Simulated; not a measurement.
Cost and result up the ladder for AlH2(OiPr) (C3H9AlO) (14 atoms). The state is a singlet with charge 0. Geometry: r2SCAN-D4/def2-SVP.

```xyz
14

Al    1.957    1.089   -0.793
H     2.737    1.559   -2.086
H     2.488    1.318    0.689
O     0.481    0.297   -1.087
C    -0.589   -0.309   -0.395
C    -1.308    0.715    0.475
C    -0.096   -1.504    0.412
H    -1.300   -0.676   -1.161
H    -0.636    1.084    1.269
H    -2.197    0.278    0.957
H    -1.633    1.574   -0.133
H     0.435   -2.215   -0.241
H     0.596   -1.173    1.205
H    -0.933   -2.037    0.890
```

Hardware A = 2 threads of AMD EPYC 7R13 on a shared host; B = 2 threads of AMD EPYC 7R13 on a shared host and a share (18 GiB) of an NVIDIA H100 80GB HBM3. Times are rough, and most runs start from the orbitals of an earlier one. CAM-B3LYP-D4/def2-TZVP serves as the yardstick here, not as an exact answer. Differences are given only for rows in sets of like size (and for xTB, whose basis is part of the method), since another set adds its own error. Binding counts from free atoms at the same level (Al doublet, H doublet, O triplet, C triplet; other spins of the atoms weren't run), without zero-point energy or a counterpoise term.

Correlated methods freeze 9 core orbitals.

Correlated methods converge slowly with the basis.

```json
{"level": "HF/STO-3G [A]", "functions": "38", "wall time": "0.2 s"}
{"level": "PBE-D4/def2-SVP [A]", "functions": "119", "wall time": "1.5 s"}
{"level": "CCSD(T)/def2-TZVP [B]", "functions": "215", "wall time": "1.8 s"}
{"level": "PBE0-D4/def2-SVP [A]", "functions": "119", "wall time": "2 s"}
{"level": "PBE-D4/def2-TZVP (with forces) [A]", "functions": "215", "wall time": "3.2 s"}
{"level": "PBE0-D4/def2-TZVP [A]", "functions": "215", "wall time": "3.5 s"}
{"level": "BHLYP-D4/def2-TZVP [A]", "functions": "215", "wall time": "3.5 s"}
{"level": "CAM-B3LYP-D4/def2-TZVP [A]", "functions": "215", "wall time": "3.9 s"}
{"level": "r2SCAN-D4/def2-TZVP [A]", "functions": "215", "wall time": "4.4 s"}
{"level": "B97M-V/def2-TZVP [A]", "functions": "215", "wall time": "11 s"}
```

Q: Estimate what each level gives for the binding energy per atom (eV).

A: 
```tsv
level	binding energy per atom (eV)	difference from CAM-B3LYP-D4/def2-TZVP (eV)
HF/STO-3G [A]	3.66	–
PBE-D4/def2-SVP [A]	3.92	–
CCSD(T)/def2-TZVP [B]	3.71	-0.15
PBE0-D4/def2-SVP [A]	3.87	–
PBE-D4/def2-TZVP (with forces) [A]	3.88	0.02
PBE0-D4/def2-TZVP [A]	3.83	-0.03
BHLYP-D4/def2-TZVP [A]	3.75	-0.11
CAM-B3LYP-D4/def2-TZVP [A]	3.86	0.00
r2SCAN-D4/def2-TZVP [A]	3.85	-0.01
B97M-V/def2-TZVP [A]	3.85	0.00
```
